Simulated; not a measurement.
Ligand-field states of Cr(OAc)3 (C6H9CrO6) at its PBE-D4/def2-SVP geometry (relaxed as a quartet).

```xyz
22

Cr   -0.008    0.014    0.019
O     0.033   -0.762    1.880
C    -0.276   -1.903    1.379
C    -0.406   -3.124    2.238
O    -0.443   -1.955    0.107
H    -0.789   -2.848    3.237
H     0.600   -3.574    2.371
H    -1.059   -3.870    1.751
O     0.878    1.805    0.298
C     2.013    1.242    0.086
C     3.287    2.030    0.088
O     2.003   -0.019   -0.154
H     3.223    2.857    0.818
H     3.431    2.476   -0.919
H     4.147    1.372    0.304
O    -1.947    0.539   -0.164
C    -1.756    0.692   -1.425
C    -2.874    1.081   -2.342
O    -0.571    0.470   -1.865
H    -3.574    1.761   -1.822
H    -3.436    0.167   -2.626
H    -2.475    1.547   -3.261
```

CASSCF(3,5) on the Cr 3d shell in def2-SVP, averaged with equal weights over 10 quartets and 12 doublets, then SC-NEVPT2; no spin–orbit coupling. The space holds no ligand orbitals and no second d shell, so covalent complexes are described poorly.

Task: Estimate the states' energies above the lowest.

Result: 
```
     state  CASSCF (eV)  NEVPT2 (eV)
 quartet 1         0.00         0.00
 quartet 2         1.79         2.13
 quartet 3         1.82         2.14
 quartet 4         1.82         2.14
 quartet 5         2.72         3.03
 quartet 6         2.72         3.03
 quartet 7         3.08         3.38
 quartet 8         4.20         4.47
 quartet 9         4.69         4.93
quartet 10         4.69         4.93
 doublet 1         2.39         2.21
 doublet 2         2.39         2.21
 doublet 3         2.45         2.28
 doublet 4         2.57         2.38
 doublet 5         2.57         2.38
 doublet 6         3.35         3.18
 doublet 7         3.35         3.18
 doublet 8         3.56         3.39
 doublet 9         3.81         3.97
doublet 10         4.05         4.21
doublet 11         4.15         4.28
doublet 12         4.15         4.28
```
The lowest NEVPT2 state is a quartet. It took 3.2 min on 2 threads of AMD EPYC 7R13 on a shared host and a share (18 GiB) of an NVIDIA H100 80GB HBM3, peak host memory 1.9 GiB.
